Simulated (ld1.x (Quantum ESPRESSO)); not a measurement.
**Plane-wave convergence, TM potential for Zr (Z = 40)**

* Element: zirconium
* Generator: ld1.x (Quantum ESPRESSO) 7.5
* Type: norm-conserving Troullier–Martins (Kleinman–Bylander form)
* Functional: PW91
* Relativity: non-relativistic
* Frozen core: [Kr]
* Valence charge: 4
* Reference configuration: 4d2 5s1 5p1
* Partial waves: 5s (bound): rc 2.80 bohr; 5p (bound): rc 4.20 bohr; 4d (bound): rc 2.65 bohr
* Local potential: the d channel
* Core correction: Bessel-smoothed model core inside 1.80 bohr

The pseudo-atom Hamiltonian at the reference potential is diagonalised in spherical Bessel functions j_l(qr) that vanish at 20 bohr, with q² up to the cutoff. All-electron valence levels (Ry): 5s -0.3665, 5p -0.1522, 4d -0.3684.

Problem. How do the lowest levels (Ry) of each channel move with the cutoff, and are there ghosts?

Solution.

| cutoff (Ry) | s #1 | s #2 | s #3 | p #1 | p #2 | d #1 | f #1 | f #2 | Σ f·Δε (mRy) |
| --- | --- | --- | --- | --- | --- | --- | --- | --- | --- |
| 8 | -2.4857 | -0.3651 | -0.0276 | -0.1522 | 0.0164 | -0.1649 | 0.0793 | 0.1971 | 408.4 |
| 10 | -2.8633 | -0.3661 | -0.0276 | -0.1522 | -0.1204 | -0.2267 | 0.0793 | 0.1971 | 283.7 |
| 15 | -3.1644 | -0.3664 | -0.0276 | -0.5324 | -0.1522 | -0.3230 | 0.0793 | 0.1970 | 90.9 |
| 18 | -3.2068 | -0.3664 | -0.0276 | -0.5907 | -0.1522 | -0.3557 | 0.0793 | 0.1970 | 25.4 |
| 21 | -3.2117 | -0.3665 | -0.0277 | -0.6188 | -0.1522 | -0.3642 | 0.0793 | 0.1970 | 8.3 |
| 25 | -3.2123 | -0.3665 | -0.0277 | -0.6321 | -0.1522 | -0.3673 | 0.0793 | 0.1970 | 2.1 |
| 35 | -3.2126 | -0.3665 | -0.0277 | -0.6336 | -0.1522 | -0.3683 | 0.0793 | 0.1970 | 0.1 |
| 40 | -3.2129 | -0.3665 | -0.0277 | -0.6337 | -0.1522 | -0.3683 | 0.0793 | 0.1970 | 0.1 |
| 400 | -3.2131 | -0.3665 | -0.0277 | -0.6340 | -0.1522 | -0.3684 | 0.0793 | 0.1970 | 0.0 |

Result: ghost states, extra bound levels that the all-electron valence spectrum of the same l lacks: s at -43.7 eV, p at -8.6 eV (a true bound ghost makes a file unfit for plane-wave use); 10 mRy is reached at 21 Ry and 1 mRy at 30 Ry.

1 of 7 tests not solved or not reliable.

The run behind this needed 1.7 s (wall time) on one thread (processor not recorded).
